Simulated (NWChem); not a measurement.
|  | SMILES | formula | geometry optimised at |
|---|---|---|---|
| A | C=[CH][AlH][NH2] | C2H6AlN | B3LYP/6-31G* (spherical d) |
| B | [Br][BiH][Br] | BiHBr2 | PBE0/def2-SVP |
| C | [OH2]->[Ag][Cl] | AgH2OCl | PBE0/def2-SVP |
| D | [CH3][Al]([F])[I] | CH3AlFI | PBE0/def2-SVP |

Task: Rank by dipole moment, lowest first, as NWChem gives it at B97-2/def2-SVP; def2 core potentials past Kr. Flexible species stand in one conformer each, which need not be the lowest.

Result: A (1.20 D), D (2.13 D), B (3.74 D), C (8.69 D)
